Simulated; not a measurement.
The numbers below are computed, except where a source is named.
Q: Ionisation of Ac, [Rn] 6d1 7s2, to Ac+, [Rn] 7s2, under several functionals. Scalar-relativistic Kohn-Sham, spin-polarised, spherical densities, finite nucleus; open shells are filled with parallel spins first (spin-orbit coupling, left out, can overturn this in heavy ions); a radial shooting solver on a logarithmic mesh with Libxc functionals. Known Delta-SCF values: exchange-only LDA 4.418 eV; exchange-only PBE 4.483 eV. What does exchange-only B88 give, and what is its highest occupied eigenvalue?

A: 4.489 eV by Delta-SCF; the 6d eigenvalue is -1.811 eV. NIST: 5.380 eV (measured).

Time and hardware: 12 timed runs behind this took 0.29 to 0.37 s of wall time each (median 0.31 s), on one thread (processor not recorded).
